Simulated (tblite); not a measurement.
Task: What does the GFN2-xTB structure of InChI=1S/C7H11PS/c1-5(2)7-8-6(3)4-9-7/h4-5H,1-3H3 look like in three dimensions?

Result: 
```
atom  x, y, z in Å
C1     3.696    0.463   -0.678
C2     2.260    0.081   -0.494
C3     1.815   -1.185   -0.659
S4     0.143   -1.487   -0.419
C5    -0.250    0.152   -0.032
C6    -1.674    0.495    0.289
C7    -2.145   -0.265    1.530
C8    -2.581    0.202   -0.907
P9     1.028    1.290   -0.042
H10    4.292   -0.405   -0.951
H11    4.096    0.888    0.242
H12    3.790    1.215   -1.461
H13    2.425   -2.029   -0.931
H14   -1.708    1.571    0.501
H15   -3.152    0.041    1.801
H16   -2.145   -1.337    1.337
H17   -1.483   -0.066    2.370
H18   -2.227    0.730   -1.790
H19   -2.586   -0.865   -1.122
H20   -3.599    0.520   -0.696
```

Any rigid rotation of these coordinates is as good. Atoms count from 1 in this order. The C–C distances run from 1.352 Å (C2–C3, aromatic) to 1.530 Å (C6–C7, drawn single), a spread of 0.178 Å. The C–P distances run from 1.711 Å (C5–P9, aromatic) to 1.784 Å (C2–P9, aromatic), a spread of 0.073 Å. The 5-membered ring C2–C3–S4–C5–P9 has internal angles of 93.8° to 117.9° (sum 540°, against 540° for a flat polygon); it is planar, 0.00 Å rms from its mean plane, widest ring torsion 0°. Of the pairs four or more bonds apart, S4···H19 is among the closest relative to their van der Waals radii: 2.89 Å, 96 % of the sum of Bondi's values.

Bonds between heavy atoms (Å): C1–C2 1.497, C2–C3 1.352, C3–S4 1.716, S4–C5 1.730, C5–C6 1.499, C6–C7 1.530, C6–C8 1.530, C5–P9 1.711, C2–P9 1.784.

Structure optimised with GFN2-xTB, isolated species.

Point group: Cs (tolerance 0.08 Å). Its GFN2-xTB frequencies are all real (lowest 34 cm⁻¹). One conformer, not necessarily the lowest (S4–C5–C6–C7 62°).

These are computed values.

Wall time of the runs with 20 atoms in the input: GFN2-xTB geometry optimisation, 0.37 s; GFN2-xTB harmonic vibrations run, 0.96 s. They ran on one thread of Arm Neoverse V1. Each time covers all that its run computed. The hosts were shared, so the times are rough.
